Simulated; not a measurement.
Results of a calculation; reference values are marked as such.
Os+, 75 electrons, occupied as [Xe] 4f14 5d6 6s1 (the NIST ground configuration). Level of theory: scalar-relativistic Kohn-Sham, PBEsol, spin-unpolarised, spherical densities, finite nucleus; Fermi nuclear charge, rms radius 5.4126 fm (a radial shooting solver on a logarithmic mesh with Libxc functionals).

Normalised radial functions P(r) = r R(r), r in bohr:

```
   r/bohr * 4d, o 4f, + 5p (the largest magnitude, 1.6, reaches the edge; | marks zero, & curves that meet)
  0.00104                             &
 0.001201                             &
 0.001398                             &
 0.001628                             &
 0.001895                             &
 0.002206                             &
 0.002568                             &
  0.00299                             &
 0.003481                             &
  0.00402                             &
 0.004679                             &
 0.005448                             &+
 0.006342                             &+
 0.007383                             &+
 0.008595                             &+
  0.01001                             &+
  0.01165                             & +
  0.01345                             & +
  0.01566                             o*+
  0.01823                             o* +
  0.02123                             o* +
  0.02471                             o * +
  0.02877                             o * +
  0.03349                             o  * +
  0.03899                             o   *+
  0.04502                             o   + *
  0.05241                             |o  +  *
  0.06102                             |o +     *
  0.07104                             |&          *
   0.0827                            +| o           *
  0.09627                          +  |  o           *
   0.1121                        +    |   o           *
   0.1305                       +     |     o        *
   0.1507                       +     |       o    *
   0.1754                        +    |       *  o
   0.2042                           + | *           o
   0.2377                       *     | +              o
   0.2768               *             |     +             o
   0.3222        *                    |        +            o
   0.3751   *                         |         +            o
   0.4367  *                          |       +              o
   0.5043   *                         |  +                  o
   0.5871       *                  +  |                   o
   0.6835            *       +        |                o
   0.7957              +  *           |             o
   0.9263           +          *      |          o
    1.078           +             *   |       o
    1.255             +             * |    o
    1.461                +           *|  o
    1.688                   +         * o
    1.965                       +     *o
    2.287                         +   *o
    2.663                           + &
      3.1                            +&
    3.609                             &
    4.201                             &
    4.891                             &
    5.649                             &
    6.576                             &
    7.656                             &
    8.912                             &
```

4d: eigenvalue -280.76 eV, 1 radial node at r = 0.211 bohr, <r> = 0.489 bohr, 90 % of the charge inside 0.732 bohr. 4f: eigenvalue -60.077 eV, 0 radial nodes, <r> = 0.557 bohr, 90 % of the charge inside 0.909 bohr. 5p: eigenvalue -58.957 eV, 3 radial nodes at r = 0.0764, 0.222, 0.548 bohr, <r> = 1.17 bohr, 90 % of the charge inside 1.70 bohr.

Timing: the run behind this took 0.14 s on one thread (processor not recorded).
